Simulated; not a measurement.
Program: an electronic-structure code. Geometries: PBE0-D4/def2-TZVP. ΔE: electronic, gas phase. CBS: MP2 limit from def2 TZ/QZ plus the TZ coupled-cluster correction, frozen cores. This one scheme is used for every species. DFT in def2-TZVPP. For Ge outer-core shells are correlated without core-valence functions, which leaves a few kJ/mol of doubt a bond. Scalar relativity is left out up to krypton. One conformer a species, not always the lowest.

Consider the formal hydrolysis of a Ge–S bond: `C[O][GeH]([F])[S]C` + H₂O → `C[O][GeH]([OH])[F]` + CH₃SH.

Q: Is it downhill or uphill in electronic energy at CCSD(T)/CBS, and by how much? (An estimate is asked.)

A: the program gave: Uphill: ΔE = +0.10 eV.

Q: What do these levels give: ωB97M-V, B2PLYP, PBE, PBE0, MP2/CBS(def2), CCSD/CBS(def2)? (Estimate.)

A: Computed: ωB97M-V 0.05, B2PLYP 0.00, PBE 0.10, PBE0 0.08, MP2/CBS(def2) 0.14, CCSD/CBS(def2) 0.07 eV.

Largest T1 diagnostic among the species: 0.012.

In def2-TZVPP, CCSD(T) changes the Hartree–Fock value by +0.18 eV (the triples alone add +0.04 eV) and MP2 changes it by +0.22 eV. The D4 term adds +0.10 eV with B3LYP and +0.06 eV with PBE0; it sums over pairs of atoms, weighted by their polarisabilities, and B3LYP, whose exchange is more repulsive, gets the larger term.

B3LYP here is the variant with VWN-RPA as its local correlation; programs differ in this.

Wall-clock times of runs on species here (3 to 13 atoms): B97M-V/def2-TZVPP single point (2 runs), 0.55 to 0.9 s each on 2 to 4 threads; PBE0-D4/def2-TZVP relaxation (4 runs), 0.8 to 46 s each on 2 to 4 threads, plus one NVIDIA H100 GPU for 2 of the runs. They ran on AMD EPYC 7R13 or Intel Xeon 6975P-C (where recorded). Some hosts and some GPUs were shared with other jobs. The program was a development build.
